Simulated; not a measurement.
## H4Se2Si: structure from calculated spectroscopic constants

These gas-phase data were calculated for one isomer of H4Se2Si at PBE0-D4/def2-SVP (harmonic, unscaled wavenumbers; equilibrium rotational constants with average atomic masses):

* rotational constants: 4.755, 1.585, 1.218 GHz
* all wavenumbers above 1500 cm⁻¹: 2424, 2251, 2243, 2226

Candidates:

(1) `[SeH][SiH2][SeH]`, a singlet
(2) `[SiH3][Se][SeH]`, a singlet

Task: Which structure fits?

Result: Candidate (2). 3 modes lie between 2000 and 2380 cm⁻¹, one for each Si–H bond, while (1) has 2.

The same quantities for all candidates:

|  | rotational constants (GHz) | wavenumbers above 1500 cm⁻¹ | E above the lowest, PBE0-D4/def2-SVP (kcal/mol) |
| --- | --- | --- | --- |
| (1) | 9.809, 0.8564, 0.8025 | 2455, 2455, 2250, 2237 | 0.0 |
| (2) | 4.755, 1.585, 1.218 | 2424, 2251, 2243, 2226 | 15.0 |

Harmonic stretches to hydrogen usually lie a few per cent above observed fundamentals. Each candidate is one conformer. Programs: an electronic-structure code.

Time and hardware: 4 timed runs behind this (inputs of 7 atoms) took 15 to 76 s of wall time each, on 2 threads of Arm Neoverse V1. Launch command: `dft run input.yaml --threads 2 --pin off --max-ram 5220MiB --events-out events.jsonl --progress --plain --runs-dir runs`. The hosts were shared, and the program was a development build.
